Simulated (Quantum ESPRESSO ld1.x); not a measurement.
The numbers below are computed, except where a source is named.
The niobium ion Nb26+, 15 electrons, occupied as [Ne] 3s2 3p3.

Code: ld1.x of Quantum ESPRESSO 7.5. Model: Dirac Kohn-Sham, revPBE, spin-unpolarised, spherical densities, point nucleus; open shells are shared between the two j in proportion to 2j + 1; speed of light set to 205.554 atomic units (1.5 times the physical value, a model run).

Energy parts (eV):
| part | energy |
|---|---|
| total | -90366 |
| kinetic | 91892 |
| electron-nucleus | -195970 |
| Hartree | 15846 |
| exchange-correlation | -2133 |

Orbitals (lengths in bohr, moments of r in powers of bohr; <r^-3> diverges for s and p1/2; r(max) is where P^2 peaks):
| orbital | occ. | eigenvalue (eV) | <r^4> | <1/r> | r(max) | <r^-3> |
|---|---|---|---|---|---|---|
| 1s1/2 | 2 | -19789.9 | 8.370e-06 | 41.31 | 0.024 | - |
| 2s1/2 | 2 | -3766.08 | 0.001477 | 9.450 | 0.135 | - |
| 2p1/2 | 2 | -3568.06 | 0.0009805 | 9.409 | 0.106 | - |
| 2p3/2 | 4 | -3525.79 | 0.001025 | 9.224 | 0.107 | 2214 |
| 3s1/2 | 2 | -1403.96 | 0.04512 | 3.736 | 0.370 | - |
| 3p1/2 | 1 | -1334.09 | 0.04126 | 3.678 | 0.353 | - |
| 3p3/2 | 2 | -1324.35 | 0.04244 | 3.632 | 0.356 | 512.7 |

The highest occupied level is 3p3/2 at -1324.4 eV. The density falls to 0.001 e/bohr^3 at r = 1.04 bohr.

The run behind this took 0.75 s of wall time on one thread (processor not recorded).
